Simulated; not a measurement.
AlMe2(OAc) (C4H9AlO2). Total charge 0; triplet. Geometry PBE-D4/def2-SVP, that of the neutral singlet; atoms count from 1.

```xyz
16

Al    0.203    0.791    0.230
C     1.269    0.941    1.868
H     1.470   -0.046    2.334
H     0.760    1.568    2.631
H     2.252    1.418    1.670
C    -0.422    2.278   -0.883
H    -0.935    1.929   -1.803
H     0.416    2.935   -1.199
H    -1.139    2.921   -0.330
O    -1.122   -0.644    0.346
C    -0.367   -1.330   -0.436
C    -0.719   -2.729   -0.839
O     0.720   -0.769   -0.833
H    -1.816   -2.861   -0.854
H    -0.300   -3.427   -0.085
H    -0.271   -2.974   -1.818
```

At PBE0-D4/def2-TZVP a singlet of charge 0 lies 5.74 eV below the triplet at the same geometry.

Q: Estimate the Mulliken populations from the PBE0/def2-TZVP orbitals of the program.

A: 
| atom | charge (e) | spin (α − β) |
| --- | --- | --- |
| Al1 | 0.63 | -0.02 |
| C2 | -0.62 | 0.00 |
| H3 | 0.14 | 0.00 |
| H4 | 0.14 | 0.00 |
| H5 | 0.14 | 0.00 |
| C6 | -0.62 | 0.00 |
| H7 | 0.14 | 0.00 |
| H8 | 0.14 | 0.00 |
| H9 | 0.14 | 0.00 |
| O10 | -0.19 | 0.65 |
| C11 | 0.16 | 0.73 |
| C12 | -0.38 | -0.09 |
| O13 | -0.19 | 0.65 |
| H14 | 0.13 | 0.02 |
| H15 | 0.11 | 0.06 |
| H16 | 0.13 | 0.01 |
Mulliken values and Mayer orders depend strongly on the basis.

Q: Where does the spin sit?

A: Summed by element: Al -0.02, C 0.63, H 0.09, O 1.30, of 2 unpaired in all. Largest on single atoms: C11 0.73, O10 0.65, O13 0.65.

Q: And the Mayer bond orders between bonded heavy atoms (over 0.3)?

A: Al1–C2 0.99 (1.96 Å); Al1–C6 0.99 (1.96 Å); Al1–O10 0.60 (1.96 Å); Al1–O13 0.60 (1.96 Å); O10–C11 1.04 (1.29 Å); C11–C12 1.03 (1.50 Å); C11–O13 1.04 (1.29 Å).
